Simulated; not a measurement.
Results of a calculation; reference values are marked as such.
Te, configuration [Kr] 4d9 5s2 5p4 6s1 (not the ground configuration).

Level of theory: Dirac Kohn-Sham, exchange-only PBE, spin-unpolarised, spherical densities, point nucleus; open shells fill j = l - 1/2 first (a radial shooting solver on a logarithmic mesh with Libxc functionals).

Energy parts (hartree):
| part | energy |
|---|---|
| total | -6792.43735 |
| kinetic | 7186.71432 |
| electron-nucleus | -16485.24072 |
| Hartree | 2678.74542 |
| exchange | -172.65638 |

Orbitals (lengths in bohr, moments of r in powers of bohr; r(max) is where P^2 peaks):
orbital,occ.,eigenvalue (hartree),<r>,r(max),<1/r>
1s1/2,2,-1162.022,0.02781,0.01793,55.58
2s1/2,2,-178.5285,0.1194,0.1015,12.94
2p1/2,2,-167.2949,0.1008,0.07794,12.93
2p3/2,4,-157.2066,0.1064,0.08265,11.96
3s1/2,2,-35.87099,0.3218,0.2928,4.603
3p1/2,2,-31.25496,0.3122,0.2792,4.513
3p3/2,4,-29.37410,0.3236,0.2897,4.275
3d3/2,4,-21.23575,0.2946,0.2360,4.128
3d5/2,6,-20.84226,0.2982,0.2390,4.066
4s1/2,2,-6.42117,0.7610,0.6999,1.845
4p1/2,2,-4.82707,0.7961,0.7196,1.735
4p3/2,4,-4.46378,0.8240,0.7435,1.659
4d3/2,4,-1.90861,0.9447,0.7991,1.407
4d5/2,5,-1.85227,0.9559,0.8076,1.388
5s1/2,2,-0.72834,1.974,1.732,0.6635
5p1/2,2,-0.37482,2.351,1.978,0.5528
5p3/2,2,-0.33706,2.457,2.058,0.5267
6s1/2,1,-0.05723,6.451,5.295,0.1953

The highest occupied level is 6s1/2 at -1.557 eV. Summed over all electrons, <r^2> = 100.7 bohr^2, which gives a Langevin (diamagnetic) susceptibility term of -79.8 x 10^-6 cm^3/mol. The density falls to 0.001 e/bohr^3 at r = 4.83 bohr.

The run behind this took 0.12 s on one thread (processor not recorded).
